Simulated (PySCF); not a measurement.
# Dipole moment and polarisability of `CN(C)[SiH2]N(C)CCC#N`

Compound: C₆H₁₅N₃Si.
SMILES with atom numbers: `[CH3:1][N:2]([CH3:3])[SiH2:4][N:5]([CH3:6])[CH2:7][CH2:8][C:9]#[N:10]` (hydrogens: H11, H12, H13 on C1; H14, H15, H16 on C3; H17, H18 on Si4; H19, H20, H21 on C6; H22, H23 on C7; H24, H25 on C8)

Cartesian coordinates in Å at the PBE0-D3(BJ)/def2-SVP level; atoms count from 1:
```
atom  x, y, z in Å
C1    -2.702   -1.610   -0.029
N2    -2.068   -0.326   -0.175
C3    -2.461    0.653    0.806
Si4   -1.157    0.143   -1.569
N5     0.259    1.008   -1.041
C6     0.762    2.191   -1.693
C7     1.095    0.449   -0.013
C8     2.328   -0.292   -0.568
C9     3.170   -0.840    0.486
N10    3.812   -1.264    1.350
H11   -3.804   -1.554   -0.136
H12   -2.330   -2.314   -0.788
H13   -2.493   -2.047    0.965
H14   -1.892    1.584    0.665
H15   -3.540    0.901    0.751
H16   -2.259    0.294    1.833
H17   -0.896   -1.147   -2.285
H18   -1.816    1.100   -2.516
H19    1.667    2.011   -2.304
H20   -0.003    2.606   -2.366
H21    1.015    2.974   -0.953
H22    1.437    1.242    0.678
H23    0.500   -0.255    0.589
H24    2.001   -1.115   -1.225
H25    2.940    0.384   -1.185
```

Level: CAM-B3LYP/def2-SVPD (PySCF), static field, nuclei fixed, core orbitals frozen in the response. The polarisability tensor in these axes (au):

```
x   129.04   0.30   5.61
y     0.30 113.11  -8.73
z     5.61  -8.73 115.15
```

Problem. Diagonalise the tensor; give its mean and Δα, where Δα² is half the sum of the squared differences of the eigenvalues.

Solution. Principal values 104.68, 121.13 and 131.50 au; mean 119.10 au = 17.65 Å³ = 19.64 × 10⁻⁴⁰ C²·m²/J; Δα = 23.43 au (20 % of the mean).

Problem. What is the dipole moment, and where does it point?

Solution. (-2.86, 1.84, -2.23) D, 4.07 D in size, pointing from the negative to the positive side. Measured along this direction, the outermost atoms are N10 at the negative end and H18 at the positive end.

Problem. In a dilute gas of rigid molecules at 298 K, how does the orientational term μ²/3kT compare with the electronic polarisability?

Solution. In Gaussian units μ²/3kT = 134.08 Å³ against 17.65 Å³, a ratio of 7.60; the Debye molar polarisation (4π/3)N_A(α + μ²/3kT) is 382.8 cm³/mol, leaving out the vibrational part.

Problem. What depolarisation ratio follows for Rayleigh scattering of linearly polarised light, taking the static tensor?

Solution. ρ = 3Δα²/(45ᾱ² + 4Δα²) = 1646.8/(638350 + 2195.7) = 0.00257.

Problem. What are the principal values of the traceless quadrupole moment, Θ = ½Σq(3rr − r²1), about the centre of nuclear charge?

Solution. -30.15, 11.71, 18.44 D·Å. The values depend on the origin, since the dipole doesn't vanish. The electronic extent ⟨r²⟩ about the same centre is 2370 bohr², a root-mean-square distance of 2.78 Å for the 86 electrons.

Problem. Directions of the eigenvectors, and the extent of the frame along each?

Solution. Largest value along (0.90, -0.18, 0.40), where the nuclei span 7.39 Å; middle along (0.41, 0.68, -0.61), 6.45 Å; least along (-0.17, 0.71, 0.68), 4.12 Å. The response follows the extents in order.

The structure is a single PBE0-D3(BJ)/def2-SVP conformer in the gas phase; no vibrational or solvent corrections.

The run behind these numbers computed excited states and ΔSCF ions as well. Time: 10 min of wall time; peak memory 1.9 GiB. Hardware: one thread, Arm Neoverse V1 (aarch64), on a shared host.
